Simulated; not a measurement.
A set of 12 reactions (isomerisation), with CCSD(T)/CBS values in kJ/mol:

```tsv
reaction	ΔE
`C1[CH2][Zn][SiH2]1` → `C[CH]1[SiH2][Zn]1`	101.3
`C[C](C)([AlH2])S` → `C[CH](C)[AlH][SH]`	-163.9
`C#COC[SiH3]` → `O=C1CC[SiH2]1`	-202.0
`C[C]1([SiH3])[AlH][S]1` → `[AlH2][C@H]1C[Si@@H]1S`	27.6
`C=CC(C)=S` → `CC1C=CS1`	20.3
`C/C=C(\O)[SiH3]` → `C=CCO[SiH3]`	-67.0
`O[Si]1([SeH])CN1` → `N=C(O)[SiH2][SeH]`	115.2
`O[SiH2]N1BCB1` → `BB1OCN1[SiH3]`	268.3
`C=[CH][AlH][NH2]` → `C[CH]1[NH][AlH]1`	160.5
`O=CNCF` → `FC1NCO1`	120.0
`SC1OC[SiH2]1` → `[SiH3]C1(S)CO1`	26.5
`C1=NCCS1` → `CC1(S)C=N1`	169.1
```

Gas-phase electronic energies from the program, PBE0-D4/def2-TZVP geometries. CBS: MP2 limit from def2 TZ/QZ plus the TZ coupled-cluster correction, frozen cores. DFT in def2-TZVPP. B3LYP here is the variant with VWN-RPA as its local correlation; programs differ in this. For Se outer-core shells are correlated without core-valence functions, which leaves a few kJ/mol of doubt a bond. Scalar relativity is left out up to krypton. Each species was taken in one conformer, which may not be the lowest.

Give the mean, mean absolute and largest difference (level minus CCSD(T)/CBS, kJ/mol) for: PBE-D4, B2PLYP, PBE, r2SCAN, B3LYP, HF/def2-TZVPP, MP2/def2-TZVPP, SCS-MP2/def2-TZVPP, CCSD/def2-TZVPP, MP2/def2-QZVPP, SCS-MP2/def2-QZVPP, HF/CBS(def2), MP2/CBS(def2), CCSD/CBS(def2). (An estimate is asked.)

The program gave:
```csv
level,mean,mean absolute,largest
PBE-D4,-3.8,9.9,24.1
B2PLYP,0.8,5.1,15.2
PBE,-4.6,10.0,-23.5
r2SCAN,-0.9,6.8,-12.9
B3LYP,0.3,8.0,19.2
HF/def2-TZVPP,0.3,16.0,36.0
MP2/def2-TZVPP,0.2,4.3,10.0
SCS-MP2/def2-TZVPP,-1.4,3.8,-7.2
CCSD/def2-TZVPP,-2.1,3.7,-10.8
MP2/def2-QZVPP,1.4,5.5,15.3
SCS-MP2/def2-QZVPP,-0.1,3.6,-6.6
HF/CBS(def2),0.5,15.7,36.1
MP2/CBS(def2),2.2,6.2,18.5
CCSD/CBS(def2),-0.1,2.6,5.2
```

The largest T1 diagnostic in the set is 0.019, for `C[CH]1[SiH2][Zn]1` (customary mark 0.02).

CCSD(T)/CBS is a level of theory with its own doubt, and the functionals carry their triple-zeta basis error, so these figures describe this set and don't rank the functionals.

Wall-clock times of runs on species here (9 to 14 atoms): PBE-D4/def2-TZVPP single point (24 runs), 1.6 to 4.5 s each; PBE0-D4/def2-TZVPP single point (24 runs), 1.9 to 5.5 s each; MP2/def2-QZVPP single point (22 runs), 15 to 43 s each; PBE0-D4/def2-TZVP relaxation (24 runs), 17 s to 2.5 min each; PBE0-D4/def2-TZVP vibrational analysis (12 runs), 91 s to 4.6 min each; CCSD(T)/def2-TZVPP single point (22 runs), 40 s to 16 min each. They ran on 2 to 4 threads of various AMD EPYC, Arm Neoverse and Intel Xeon processors (where recorded). Some hosts were shared, so the times are rough. The program was a development build.
